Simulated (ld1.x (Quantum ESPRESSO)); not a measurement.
**vanadium: PAW pseudisation with PBE, scalar-relativistic reference atom.**

```json
{
  "Element": "vanadium",
  "Generator": "ld1.x (Quantum ESPRESSO) 7.5",
  "Type": "PAW",
  "Functional": "PBE",
  "Relativity": "scalar-relativistic",
  "Frozen core": "[Ne] 3s2",
  "Valence charge": "11",
  "Reference configuration": "3p6 3d4 4s1 4p0",
  "Partial waves": "4s (bound): rcut 2.20, rcutus 3.05 bohr; 4s channel at 0.15 Ry: rcut 2.20, rcutus 3.05 bohr; 3p (bound): rcut 1.65, rcutus 2.15 bohr; 4p (bound, empty): rcut 1.65, rcutus 2.15 bohr; 3d (bound): rcut 1.10, rcutus 1.45 bohr; 3d channel at 1.95 Ry: rcut 1.10, rcutus 1.45 bohr",
  "Local potential": "all-electron potential smoothed inside 1.80 bohr (lloc = -2)",
  "Core correction": "Bessel-smoothed model core, default radius (core density twice the valence density)",
  "Augmentation charge": "PSQ, radius 1.10 bohr"
}
```

All-electron outer shells of the reference configuration (PBE, scalar-relativistic, ld1.x):

```csv
shell,level (eV),outermost node (bohr),outermost maximum (bohr)
2p,-499.08,–,0.21
3s,-66.58,0.38,0.82
3p,-40.53,0.35,0.85
4s,-3.87,1.18,2.90
3d,-2.43,–,0.92
4p,-1.05,1.32,4.06
```

Task: Does the generator finish with these settings?

Result: No. ld1.x (Quantum ESPRESSO) 7.5 stopped with "new_paw_hamiltonian: negative rho": the spherical valence density built from the smooth waves and the augmentation charge turned negative at some radius.

The run behind this lasted 0.64 s of wall time on one thread (processor not recorded).
